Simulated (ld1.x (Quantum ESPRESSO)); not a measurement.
## iridium (Ir): PAW pseudisation with PBEsol, scalar-relativistic reference atom.

```
Element                 : iridium (Ir)
Generator               : ld1.x (Quantum ESPRESSO) 7.5
Type                    : PAW
Functional              : PBEsol
Relativity              : scalar-relativistic
Frozen core             : [Kr] 4d10
Valence charge          : 31
Reference configuration : 4f14 5s2 5p6 5d7 6s2 6p0
Partial waves           : 5s (bound): rcut 1.25, rcutus 1.45 bohr; 6s (bound): rcut 1.25, rcutus 1.45 bohr; 5p (bound): rcut 1.60, rcutus 1.75 bohr; 6p (bound, empty): rcut 1.60, rcutus 1.75 bohr; 5d (bound): rcut 1.50, rcutus 1.95 bohr; 5d channel at 0.3 Ry: rcut 1.50, rcutus 1.95 bohr; 4f (bound): rcut 0.70, rcutus 0.80 bohr; 4f channel at -3.8 Ry: rcut 0.70, rcutus 0.80 bohr
Local potential         : all-electron potential smoothed inside 0.80 bohr (lloc = -2)
Core correction         : Bessel-smoothed model core inside 0.80 bohr
Augmentation charge     : BESSEL, radius 0.60 bohr
```

All-electron outer shells of the reference configuration (PBEsol, scalar-relativistic, ld1.x):

```csv
shell,level (eV),outermost node (bohr),outermost maximum (bohr)
4p,-496.45,0.23,0.42
4d,-290.83,0.21,0.42
5s,-98.04,0.50,0.89
4f,-62.24,–,0.39
5p,-54.72,0.54,1.01
5d,-7.18,0.59,1.31
6s,-6.37,1.17,2.38
6p,-1.18,1.39,3.43
```

(1) Is the overlap operator S = 1 + Σ q|β⟩⟨β| positive definite (Bessel basis up to 400 Ry)?

Results:

(1) No: its lowest eigenvalue is -0.112, in the p channel, so the generalised eigenproblem breaks down once the basis is large enough.

Its largest configuration-test error is -57 meV (4f14 5s2 5p6 5d7 6s0 6p0). Test run stopped at test 5 of 7 (negative rho).

The ghost test of this file was not conclusive. Its overlap operator is not positive definite in a basis up to 400 Ry (lowest eigenvalue s -0.0001, p -0.11), so the file is unfit for use: the generalised eigenproblem breaks down once the basis is large enough, and its test numbers describe a broken file.

The run behind this needed 4.7 s on one thread (processor not recorded).
